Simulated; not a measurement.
Energy profile

The step: CH₅ClSi ([CH3][SiH2][Cl]) + SiH₄ → Si₂H₅Cl ([SiH3][SiH2][Cl]) + CH₄; bonds formed: Si1–Si7, C2–H6; bonds broken: Si1–C2, H6–Si7 (atoms numbered as in the saddle structure below).

| atom | x (Å) | y (Å) | z (Å) |
| --- | --- | --- | --- |
| Si1 | -0.9591 | -0.0264 | 0.5160 |
| C2 | 0.3264 | 1.6275 | -0.0408 |
| H3 | -1.8574 | -0.4469 | -0.5780 |
| H4 | -0.5684 | -0.6456 | 1.7977 |
| Cl5 | -2.3258 | 1.4049 | 1.3771 |
| H6 | 0.4584 | 0.3518 | -0.2214 |
| Si7 | 0.7015 | -1.6945 | -0.5214 |
| H8 | 1.2926 | 1.6719 | -0.5594 |
| H9 | -0.4163 | 2.1678 | -0.6226 |
| H10 | 0.4406 | 2.0325 | 0.9614 |
| H11 | -0.0559 | -2.9453 | -0.2166 |
| H12 | 0.9130 | -1.6618 | -2.0020 |
| H13 | 2.0505 | -1.8359 | 0.1101 |

Electronic energies by CCSD(T) at an estimated basis limit (MP2 extrapolated from triple and quadruple zeta, plus CCSD(T) − MP2 in triple zeta), on PBE0-D4/def2-TZVP structures; CH9ClSi2, closed shell; no counterpoise correction. Program: an electronic-structure code. Basis: def2-TZVPP and def2-QZVPP. Cores are frozen in the correlated methods. Extrapolation: Hartree–Fock as exp(−7.88 √X), correlation as X^−2.97.

Give the profile in kcal/mol, counted from the separated reactants. (An estimate is asked for; the value comes from the calculation.)

By the calculation:
```tsv
point	kcal/mol
separated: CH5ClSi (linked as [CH3][SiH2][Cl]; Si1, C2, H3, H4, Cl5, H8, H9, H10; singlet) + SiH4 (H6, Si7, H11, H12, H13; singlet)	0.00
start structure	-1.28
saddle	74.36
end structure	-0.38
separated: Si2H5Cl (linked as [SiH3][SiH2][Cl]; Si1, H3, H4, Cl5, Si7, H11, H12, H13; singlet) + CH4 (C2, H6, H8, H9, H10; singlet)	0.68
```

T1 diagnostic: at most 0.012. The start structure is not quite a true minimum (one mode of 38i cm⁻¹).

For scale, one of the runs: CCSD(T)/def2-TZVPP, 283 basis functions, launched by `dft run in.yaml --threads 8 --pin off --events-out ev --progress --plain --max-ram 19148MiB`. Time: 57 s of wall clock on 8 CPU threads of an Intel Xeon Platinum 8488C; the host was shared. Peak host memory: 7.5 GiB.
